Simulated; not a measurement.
A set of 12 reactions (group exchange), with CCSD(T)/CBS values in kJ/mol:

```csv
reaction,ΔE
`C#[C][AlH][NH2]` + `F[SiH3]` → `C#C[SiH2]F` + `[NH2][AlH2]`,25.7
`[NH2][Ta](=[O])([OH])[OH]` + `N=C=C(O)F` → `[NH2][Ta](=[O])([OH])[F]` + `N=C=C(O)O`,-59.1
`C/N=C\[Se]C` + `[Cl][InH2]` → `C[Se][InH2]` + `C/N=C/Cl`,45.2
`C=C=C(O)[SiH3]` + `C=C[Si](N)(O)F` → `C=C[Si](N)(O)[SiH3]` + `C=C=C(O)F`,254.8
`C[BH][AlH][OH]` + `CC=N` → `N=[CH][AlH][OH]` + `CBC`,-54.4
`[NH2][GeH2][Si](N)(O)O` + `N[SiH2]F` → `N[SiH](F)[Si](N)(O)O` + `[NH2][GeH3]`,20.9
`[NH2][Sn]([Cl])([Cl])[Cl]` + CH₄ → `[CH3][Sn]([Cl])([Cl])[Cl]` + NH₃,1.8
`[CH3][GaH][Cl]` + `CCC(C)(C)OC(C)=O` → `C[CH2][Ga]([CH3])[Cl]` + `CC(=O)OC(C)C`,-27.3
`FC[SiH](F)F` + `[AlH3]` → `FC[SiH](F)[AlH2]` + H–F,160.7
`CC[Si]O[SiH3]` + `[Cl][InH][Cl]` → `[SiH3][In]([Cl])[Cl]` + `CC[Si]O`,47.7
`F[SiH2]N[SiH2]Cl` + `FC(F)(F)[SiH3]` → `[SiH3][SiH2]N[SiH2]Cl` + `FC(F)(F)F`,157.2
`[GeH3][CH2]CBr` + `CBF` → `C[B](F)[GeH3]` + `CCBr`,-2.3
```

Calculated with an electronic-structure code (gas phase, PBE0-D4/def2-TZVP geometries, no zero-point term in ΔE). CCSD(T)/CBS adds triple-zeta CCSD(T) − MP2 to the extrapolated MP2 energy (def2 sets, frozen cores). This one scheme is used for every species. Double bonds are as drawn, so ΔE can hold a change between cis and trans. Functionals use def2-TZVPP. B3LYP here is the variant with VWN-RPA as its local correlation; programs differ in this. Elements past krypton have def2 core potentials. For Br, Ga, Ge, In, Se, Sn, Ta outer-core shells are correlated without core-valence functions, which leaves a few kJ/mol of doubt a bond. Scalar relativity is left out up to krypton. Each species was taken in one conformer, which may not be the lowest.

Give the mean, mean absolute and largest difference (level minus CCSD(T)/CBS, kJ/mol) for: PBE-D4, r2SCAN-D4, B3LYP-D4, ωB97M-V, B2PLYP, B3LYP, HF/def2-TZVPP, MP2/def2-TZVPP, SCS-MP2/def2-TZVPP, CCSD(T)/def2-TZVPP, MP2/def2-QZVPP, HF/CBS(def2), MP2/CBS(def2), CCSD/CBS(def2). (An estimate is asked.)

The program gave:
```json
{"level": "PBE-D4", "mean": "-11.0", "mean absolute": "12.1", "largest": "-39.3"}
{"level": "r2SCAN-D4", "mean": "-3.4", "mean absolute": "5.4", "largest": "-16.4"}
{"level": "B3LYP-D4", "mean": "-1.8", "mean absolute": "3.2", "largest": "-14.5"}
{"level": "ωB97M-V", "mean": "-0.2", "mean absolute": "3.7", "largest": "10.3"}
{"level": "B2PLYP", "mean": "0.4", "mean absolute": "2.7", "largest": "10.3"}
{"level": "B3LYP", "mean": "-2.3", "mean absolute": "4.9", "largest": "-14.0"}
{"level": "HF/def2-TZVPP", "mean": "5.9", "mean absolute": "7.7", "largest": "32.0"}
{"level": "MP2/def2-TZVPP", "mean": "2.5", "mean absolute": "3.5", "largest": "9.2"}
{"level": "SCS-MP2/def2-TZVPP", "mean": "3.7", "mean absolute": "4.1", "largest": "13.7"}
{"level": "CCSD(T)/def2-TZVPP", "mean": "-0.2", "mean absolute": "2.6", "largest": "-10.6"}
{"level": "MP2/def2-QZVPP", "mean": "3.0", "mean absolute": "4.2", "largest": "12.4"}
{"level": "HF/CBS(def2)", "mean": "7.0", "mean absolute": "8.4", "largest": "34.4"}
{"level": "MP2/CBS(def2)", "mean": "2.7", "mean absolute": "4.4", "largest": "14.0"}
{"level": "CCSD/CBS(def2)", "mean": "0.8", "mean absolute": "1.4", "largest": "3.8"}
```

The largest T1 diagnostic in the set is 0.020, for `[NH2][Ta](=[O])([OH])[OH]` (customary mark 0.02).

CCSD(T)/CBS is a level of theory with its own doubt, and the functionals carry their triple-zeta basis error, so these figures describe this set and don't rank the functionals.

Wall-clock times of runs on species here (2 to 23 atoms): PBE-D4/def2-TZVPP single point (48 runs), 0.2 to 25 s each on 2 to 5 threads, plus one NVIDIA H100 GPU for 6 of the runs; r2SCAN-D4/def2-TZVPP single point (48 runs), 0.5 to 31 s each on 2 to 5 threads, plus one NVIDIA H100 GPU for 6 of the runs; B97M-V/def2-TZVPP single point (42 runs), 0.45 to 33 s each on 2 to 5 threads, plus one NVIDIA H100 GPU for 3 of the runs; CCSD(T)/def2-QZVPP single point (9 runs), 0.75 to 77 s each on 2 to 4 threads, plus one NVIDIA H100 GPU for 2 of the runs; PBE0-D4/def2-TZVP relaxation (48 runs), 0.76 s to 6.5 min each on 2 to 5 threads, plus one NVIDIA H100 GPU for 8 of the runs; PBE0-D4/def2-TZVP vibrational analysis (40 runs), 1.2 s to 8.9 min each on 2 to 4 threads, plus one NVIDIA H100 GPU for 2 of the runs. They ran on various AMD EPYC, Arm Neoverse and Intel Xeon processors (where recorded). Some hosts and some GPUs were shared, and the program was a development build.
